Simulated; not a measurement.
Values are calculated unless marked as measured or tabulated.
The lawrencium ion Lr13+, configuration [Rn] 5f4. Level of theory: scalar-relativistic Kohn-Sham, r2SCAN, spin-polarised, spherical densities, finite nucleus; open shells are filled with parallel spins first (spin-orbit coupling, left out, can overturn this in heavy ions); meta-GGA in the generalised Kohn-Sham scheme; Fermi nuclear charge, rms radius 5.95 fm (estimated from 0.836 A^(1/3) + 0.57 fm) (a radial shooting solver on a logarithmic mesh with Libxc functionals).

Normalised radial functions P(r) = r R(r), r in bohr:

```
   r/bohr * 6s up, o 6p down (the largest magnitude, 1.15, reaches the edge; | marks zero, & curves that meet)
0.0007472                             o *
0.0009887                             o  *
 0.001319                             o  *
 0.001745                             o   *
 0.002327                             o   *
 0.003079                             |o  *
 0.004074                             |o  *
 0.005434                             |o  *
  0.00719                             | o*
 0.009589                             | *o
  0.01269                             *   o
  0.01679                          *  |    o
  0.02239                        *    |     o
  0.02963                       *     |     o
  0.03951                        *    |   o
  0.05228                             &
  0.06917                        o    |     *
  0.09226                     o       |        *
   0.1221                        o    |   *
   0.1628                      *      |   o
   0.2154                 *           |          o
    0.285                           * |     o
   0.3802                    o        |              *
    0.503             o               |             *
   0.6709                     *    o  |
   0.8877  *                          |                 o
    1.175   *                         |                          o
    1.567                 *           |                 o
    2.073                          *  |     o
    2.765                             *o
    3.658                             &
```

6s up: eigenvalue -300.27 eV, 5 radial nodes at r = 0.0123, 0.0523, 0.135, 0.294, 0.614 bohr, <r> = 1.03 bohr, 90 % of the charge inside 1.43 bohr. 6p down: eigenvalue -238.52 eV, 4 radial nodes at r = 0.0510, 0.144, 0.324, 0.695 bohr, <r> = 1.19 bohr, 90 % of the charge inside 1.65 bohr.

Time and hardware: the run behind this took 0.25 s (wall time) on one thread (processor not recorded).
